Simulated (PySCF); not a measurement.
**Electron correlation in Ra (radium, neutral)**

[Rn] 7p2, high-spin 3P determinant (an excited configuration). Computed with PySCF 2.14 in ANO-RCC-VTZP (9s8p5d3f2g, 97 functions), with scalar relativity by spin-free X2C-1e. Frozen: [Xe] 4f14 5d10; 10 electrons correlated.

```
  level  correlation energy (mhartree)
   CCSD                        -173.97
    (T)                         -14.49
CCSD(T)                        -188.46
```

Diagnostics: T1 = 0.023, D1 = 0.0728, largest double amplitude 0.489.

Q: Is a single reference adequate?

A: Not fully. Spin-orbit coupling is strong in this species (close to jj coupling), so the high-spin LS determinant is a model state, not a physical level. A double-excitation amplitude exceeds 0.15, a sign of near-degeneracy.

Spin-orbit coupling is strong in this species, so the high-spin LS determinant is a model state.
